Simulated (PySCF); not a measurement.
## C2H12BGaOSi2

The system: C2H12BGaOSi2, a molecule; neutral, singlet. The structure, one conformer, was relaxed in the gas phase by PBE0-D3(BJ)/def2-SVP. No frequency run checks that it is a minimum.

SMILES: [CH3][Ga]([CH3])[O]B([SiH3])[SiH3]

```tsv
atom	x (Å)	y (Å)	z (Å)
Si1	2.860	-0.933	0.098
B2	0.861	-0.901	0.562
Si3	0.102	-2.265	1.896
O4	0.063	-0.003	0.004
Ga5	-1.089	1.186	-0.737
C6	-1.218	2.810	0.334
C7	-1.857	0.496	-2.390
H8	3.702	-0.712	1.321
H9	3.268	-2.268	-0.456
H10	3.243	0.112	-0.911
H11	0.322	-3.672	1.421
H12	0.782	-2.160	3.231
H13	-1.373	-2.092	2.126
H14	-1.846	3.576	-0.142
H15	-0.211	3.224	0.500
H16	-1.642	2.566	1.320
H17	-2.337	-0.476	-2.197
H18	-1.054	0.328	-3.125
H19	-2.597	1.181	-2.825
```

Shieldings: GIAO PBE0/pcSseg-1. Shifts are against computed references at the same level: C TMS (σ 184.4 ppm), H TMS (σ 31.27 ppm), Si TMS (σ 352.0 ppm). Core levels by delta-SCF with SCAN, pcX-2 on the ionised atom and pcseg-1 elsewhere, spin-free X2C (2p3/2 is the spin-free 2p value less a third of a first-order spin-orbit splitting); from the vacuum level, for chosen atoms.

**Question.** Give the NMR and core-level values of the distinct atoms.

**Answer.** 
```tsv
atoms	bonded to	σ (ppm)	δ (ppm)	core level (eV)
Si1	1 B + 3 H	458.7	-106.7	2p3/2 105.66
B2	1 O + 2 Si	26.1	-	1s 195.53
Si3	1 B + 3 H	457.7	-105.7	2p3/2 105.66
O4	1 B + 1 Ga	-71.4	-	1s 537.19
Ga5	2 C + 1 O	1255.2	-	-
C6 C7	1 Ga + 3 H	188.9	-4.5	1s 290.32
H8 H9 H10	1 Si	27.89	3.38	-
H11 H12 H13	1 Si	27.90	3.37	-
H14 H15 H16	1 C	30.96	0.31	-
H17 H18 H19	1 C	30.96	0.30	-
```

Values are those of this one static structure, with the three H of a rotating XH3 group averaged; atoms that internal rotation interchanges would show their mean in an NMR spectrum.

The core-hole state of B2 is spin-contaminated (⟨S²⟩ 0.80 against 0.75 for a pure doublet), so that value and differences from it are less sure.

**Question.** By CAM-B3LYP/def2-SVPD (TDDFT singlets, Tamm-Dancoff triplets, ionisation by delta-SCF), where does absorption start, and what does vertical ionisation take?

**Answer.** The first singlet with intensity lies at 5.12 eV (f 0.157); what lies below it is dark. The lowest singlet lies at 3.70 eV (f 0.000), the strongest of the first 6 at 5.12 eV (f 0.157), the lowest triplet at 3.11 eV; vertical ionisation takes 8.09 eV.

Shieldings and excitations lack spin-orbit coupling, which matters at and next to atoms heavier than Zn.
